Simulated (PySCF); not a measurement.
**NMR data sheet: C₄H₉PSi**

```yaml
Formula: C4H9PSi
SMILES: C=CC(=C)[SiH2]P
InChI: InChI=1S/C4H9PSi/c1-3-4(2)6-5/h3H,1-2,5-6H2
Point_group_of_the_computed_structure: C1
Carbon_signals: 4
Proton_signals: 7
```

Structure with atom numbers: `[CH2:1]=[CH:2][C:3](=[CH2:4])[SiH2:5][PH2:6]`; H(Xn) means a hydrogen on atom n. Ha(C4) is cis to C2; Ha(C1) is cis to C3; Hb(C4) is trans to C2; Hb(C1) is trans to C3.

No solvent model, equivalent nuclei averaged, single conformer, non-relativistic. PBE0/pcSseg-1 with gauge-including orbitals; structure optimised with GFN2-xTB; PySCF 2.14.0 with density-fitted response routines.

Scale: 1H (σ = 31.72 ppm), 13C (σ = 186.93 ppm), 29Si (σ = 349.16 ppm) vs TMS; 31P (σ = 318.38 ppm) against H3PO4 (reference shieldings calculated alike).

| carbon | δC, type | δH (multiplicity) | HMBC from (2–3 bonds) | span of the C tensor (ppm) |
| --- | --- | --- | --- | --- |
| C1 | 124.6, CH2 | Ha(C1) 5.54 (m); Hb(C1) 5.56 (m) | H(C2) | 204 |
| C2 | 150.1, CH | 6.88 (m) | Ha(C4), Hb(C4), Hb(C1), Ha(C1), H(Si5) | 214 |
| C3 | 149.6, C | – | H(C2), Ha(C4), Hb(C4), Hb(C1), Ha(C1), H(Si5), H(P6) | 233 |
| C4 | 142.2, CH2 | Ha(C4) 6.27 (m); Hb(C4) 5.90 (m) | H(C2), H(Si5) | 216 |

Other nuclei:
```csv
atoms,nucleus,environment,δ (ppm),σ (ppm)
H(Si5),1H,"hydrogen on a silicon bonded to C, P",4.86,26.86
H(P6),1H,hydrogen on a phosphorus bonded to Si,1.03,30.69
P6,31P,"phosphorus bonded to Si, 2 H",-313.9,632.3
Si5,29Si,"silicon bonded to C, P, 2 H",-56.5,405.7
```

1. δC 150.1: alkene CH; the olefinic region.
2. δC 149.6: fully substituted alkene carbon; as expected for a trigonal carbon in a double bond.
3. δC 142.2, 124.6: terminal =CH2 carbon; the olefinic region.
4. δH 6.88: hydrogen on an alkene CH; a vinylic proton, deshielded by the sp2 carbon and the C=C anisotropy.
5. δH 6.27, 5.90, 5.56, 5.54: hydrogen on a terminal =CH2 carbon; olefinic region.

Splittings by 31P in the carbon and heteronuclear signals aren't shown, as no couplings were computed. Shifts are as computed. Against solution values, carbons near 30 ppm lie about +3 ppm off and those near 130 ppm about +5 ppm. Of 1309 compounds with measured shifts, 239 miss one by over three times the rms of a fit or turn the order of signals round; such compounds aren't used in these exercises. Experimental scales use liquid or dissolved standards, which lie at an offset from isolated H3PO4. No couplings were computed; multiplicities are counted from neighbouring protons, with m where these are inequivalent, close in shift, in a saturated or five-membered ring or joined by F or P, and br s for small geminal =CH2 splittings.

Cost: the PBE0/pcSseg-1 NMR shielding run behind this (15 atoms in its input) needed 45 s (wall time) on one thread of Arm Neoverse N1, with a peak memory of 0.74 GiB. The host was shared with other jobs.
